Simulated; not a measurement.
Results of a calculation; reference values are marked as such.
Ionisation ladder of protactinium, from Pa88+ to Pa90+. Each ion is in the ground configuration listed by NIST, and IE = E(next ion) - E(this ion), with E = 0 for the bare nucleus. Code: a radial shooting solver on a logarithmic mesh with Libxc functionals. Model: Dirac Kohn-Sham, relativistic LDA (MacDonald-Vosko exchange, VWN5 correlation), spin-unpolarised, spherical densities, finite nucleus; Fermi nuclear charge, rms radius 5.6995 fm.

species  configuration  E (hartree)  IE, Delta-SCF (eV)  -e(HOMO) (eV)   HOMO  <r> HOMO (bohr)  IE, NIST (eV)    kind  error (eV)
Pa88+         [He] 2s1  -10528.3500               31917          31727  2s1/2           0.0554          31972  theory       -54.4
Pa89+             [He]   -9355.4144              126353         125400  1s1/2           0.0139         126305  theory       +48.7
Pa90+              1s1   -4712.0097              128220         127306  1s1/2           0.0138         128507  theory      -286.7

Reference values: NIST Atomic Spectra Database (exp. = measured, semi-emp. = semi-empirical, theory = theoretical value adopted there). Errors are taken from the NIST values before rounding. The ionisation energy per charge of the ion left behind rises most, in proportion, at Pa89+ ([He]), from 358.62 to 1403.9 eV. Spin polarisation and multiplet splitting are left out, so open shells lie too high by an amount that depends on their filling.

Beside tabulated values, note that spin-unpolarised runs miss the spin-polarisation part of the exchange energy of open shells.

Time and hardware: 3 timed runs behind this took 0.01 to 0.02 s of wall time each, on one thread (processor not recorded).
